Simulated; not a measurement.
`N#[C][Sn]([C]#N)([C]#N)[C]#N` + `C[SeH]` → `N#[C][SnH]([C]#N)[C]#N` + `N#CC[SeH]`  (redistribution)

Computed with an electronic-structure code on PBE0-D4/def2-TZVP structures; ΔE is electronic, products minus reactants. CBS: MP2 limit from def2 TZ/QZ plus the TZ coupled-cluster correction, frozen cores. DFT in def2-TZVPP. HSE06 is defined as in plane-wave codes. def2 core potentials past Kr. For Se, Sn outer-core shells are correlated without core-valence functions, which leaves a few kJ/mol of doubt a bond. Scalar relativity is left out up to krypton. Each species was taken in one conformer, which may not be the lowest.

(1) Is it downhill or uphill in electronic energy at CCSD(T)/CBS, and by how much? (Estimate.)

(2) What do these levels give: r2SCAN0-D4, HSE06-D4, PBE, LC-ωPBE, HF/def2-TZVPP, CCSD/CBS(def2)? (An estimate is asked.)

Largest T1 diagnostic among the species: 0.015.

Results:

(1) The calculation gave: Uphill: ΔE = +0.15 eV.

(2) The calculation gave: r2SCAN0-D4 -0.01, HSE06-D4 -0.03, PBE -0.03, LC-ωPBE 0.00, HF/def2-TZVPP 0.06, CCSD/CBS(def2) 0.13 eV.

At CCSD(T), def2-SVP lies −0.09 eV from the extrapolated value and def2-TZVPP −0.01 eV. Leaving LDA and LC-ωPBE aside and taking each functional with its dispersion term where it has one, the values, not all of them listed here, spread over 0.10 eV, from PBE-D4 to B2PLYP. LDA lies −0.17 eV from PBE without D4. In def2-TZVPP, CCSD(T) changes the Hartree–Fock value by +0.08 eV (the triples alone add +0.02 eV) and MP2 changes it by +0.09 eV.

Wall-clock times of runs on species here (6 to 9 atoms): PBE-D4/def2-TZVPP single point (4 runs), 1.6 to 17 s each on 2 to 4 threads, plus one NVIDIA H100 GPU for one of the runs; PBE0-D4/def2-TZVP vibrational analysis (3 runs), 43 s to 2.5 min each on 2 to 4 threads. They ran on AMD EPYC 7R13 or Arm Neoverse V2 (where recorded). Some hosts and some GPUs were shared, so the times are rough. The program was a development build.
